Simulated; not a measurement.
Two structures of CH₈BNO₂, singlet, reached by relaxing down either side of one saddle point (PBE0-D4/def2-TZVP). Energies are electronic, without zero-point energy. Computed with an electronic-structure code (basis: def2-TZVPP and def2-QZVPP); correlated methods freeze the cores. Extrapolation: Hartree–Fock as exp(−7.88 √X), correlation as X^−2.97. First:

```csv
atom,x (Å),y (Å),z (Å)
B1,-0.2874,-0.9299,0.3851
H2,-0.3191,-1.5366,-0.6805
O3,0.4122,-1.5916,1.4438
O4,-1.5282,-0.3305,0.7900
H5,1.6612,-0.0050,-0.0490
N6,0.7252,0.3747,0.0534
C7,0.3378,1.1834,-1.1023
H8,-0.1526,-1.6254,2.2175
H9,-2.2470,-0.5902,0.2164
H10,0.7244,0.9297,0.9055
H11,-0.6732,1.5511,-0.9331
H12,1.0145,2.0246,-1.2611
H13,0.3321,0.5458,-1.9857
```

Second:

```
13
angstrom
B -0.4899 -0.2925 1.0693
H 1.6701 -1.9095 -1.7666
O -0.0339 -0.8312 2.2464
O -1.7782 -0.5844 0.6805
H 1.4158 -1.5075 -1.1892
N 0.3987 0.5167 0.3271
C 0.1273 1.2211 -0.8965
H -0.7069 -1.3683 2.6688
H -2.0506 -0.1604 -0.1338
H 1.2954 0.7057 0.7418
H -0.1564 2.2691 -0.7392
H 0.9943 1.2037 -1.5625
H -0.6856 0.7377 -1.4460
```

Task: Which bonds change from the first to the second?

Result: BH₃O₂ ([OH][BH][OH]) + CH₅N ([CH3][NH2]) → CH₆BNO₂ ([CH3][NH][B]([OH])[OH]) + H₂; bonds formed: H2–H5; dative contacts that become bonds: B1–N6; bonds broken: B1–H2, H5–N6.

Task: Give the saddle point's structure and its height above each. (Judge from chemistry; the value comes from the calculation.)

Result: By the calculation: 1.829 eV above the first and 2.241 eV above the second (CCSD(T) at an estimated basis limit (MP2 extrapolated from triple and quadruple zeta, plus CCSD(T) − MP2 in triple zeta)).
B1  (-0.210, -0.722, 0.604)
H2  (0.379, -1.739, -0.372)
O3  (0.216, -1.044, 1.884)
O4  (-1.583, -0.696, 0.358)
H5  (0.886, -0.824, -0.457)
N6  (0.729, 0.382, 0.006)
C7  (0.208, 1.369, -0.916)
H8  (-0.388, -1.658, 2.306)
H9  (-1.821, -0.679, -0.568)
H10  (1.381, 0.744, 0.689)
H11  (-0.510, 2.046, -0.443)
H12  (1.017, 1.958, -1.351)
H13  (-0.304, 0.864, -1.740)
(Å)

T1 diagnostic: at most 0.012.

The step is the kind of exchange with an N–H group that builds nitride films in atomic layer and chemical vapour deposition.

Labels in which every atom is bracketed show which atoms are joined, not bond orders.

For scale, one of the runs: CCSD(T)/def2-TZVPP, 267 basis functions, launched by `dft run in.yaml --threads 8 --pin off --events-out ev --progress --plain --max-ram 19148MiB`. Hardware: 8 CPU threads of a Oxide Virtual Turin-like, shared host. Wall time 100 s; peak host memory 7.3 GiB.
